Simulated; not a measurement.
Total energies of `c1coc(-c2ccc(-c3ccc(-c4ccc(-c5ccc(-c6ccc(-c7ccc(-c8ccco8)o7)o6)o5)o4)o3)o2)c1` from the program at PBE-D4/def2-SVP, gas phase (1 Eh = 27.2114 eV = 2625.5 kJ/mol). The reference geometry is relaxed at PBE-D4/def2-SVP.

| state | geometry | energy (Eh) |
| --- | --- | --- |
| charge 0 singlet | reference | -1828.58847 |
| charge 1 doublet | reference | -1828.38801 |
| charge -1 doublet | reference | -1828.63418 |
| free C atom (triplet) | – | -37.75124 |
| free O atom (triplet) | – | -74.91467 |
| free H atom (doublet) | – | -0.49863 |

Single mean-field runs in def2-SVP are fitted with def2-universal-jkfit.

Task: Work out the vertical ionisation energy to the doublet.

Result: E(charge 1 doublet) − E(charge 0 singlet) = -1828.38801 − (-1828.58847) = 0.20046 Eh = 5.45 eV. For comparison, −ε of the highest occupied level is 4.13 eV at this level, 1.32 eV less.

Task: Work out the vertical electron affinity, to the doublet.

Result: E(charge 0 singlet) − E(charge -1 doublet) = -1828.58847 − (-1828.63418) = 0.04571 Eh = 1.24 eV. The basis lacks diffuse functions, which makes affinities too small.

Task: Give the fundamental gap IE − EA, the Mulliken electronegativity (IE + EA)/2 and the hardness (IE − EA)/2.

Result: From the values in Eh: IE − EA = 0.20046 − 0.04571 = 0.15475 Eh = 4.21 eV; (IE + EA)/2 = 3.35 eV; (IE − EA)/2 = 2.11 eV. The HOMO–LUMO gap of the same run is 1.64 eV, 2.57 eV smaller than the fundamental gap.

Task: What is the binding energy per atom against free atoms?

Result: Atoms: 32 × (-37.75124) + 8 × (-74.91467) + 18 × (-0.49863) = -1816.33238 Eh. Binding: -1816.33238 − (-1828.58847) = 12.25609 Eh = 333.51 eV, or 5.75 eV for each of 58 atoms (no zero-point energy, no counterpoise term).

At PBE-D4/def2-SVP the highest occupied level of the charge -1 doublet lies above zero (up to 0.07 eV). By energy differences its removal costs 1.24 eV (vertical, to the charge 0 singlet, at PBE-D4/def2-SVP); self-interaction error and the lack of diffuse functions both raise the level.

Run times: 3 timed runs behind this (PBE-D4/def2-SVP single point; inputs of 58 atoms) needed 8.5 to 12 s of wall time each, on one NVIDIA H100 GPU, with 2 threads of AMD EPYC 7R13. Launch command: `dft run in.yaml --threads 2 --pin off --events-out ev --progress --plain --max-ram 32768MiB --backend cuda --devices 0, --max-vram 18GiB`. The hosts and some GPUs were shared, and the program was a development build.
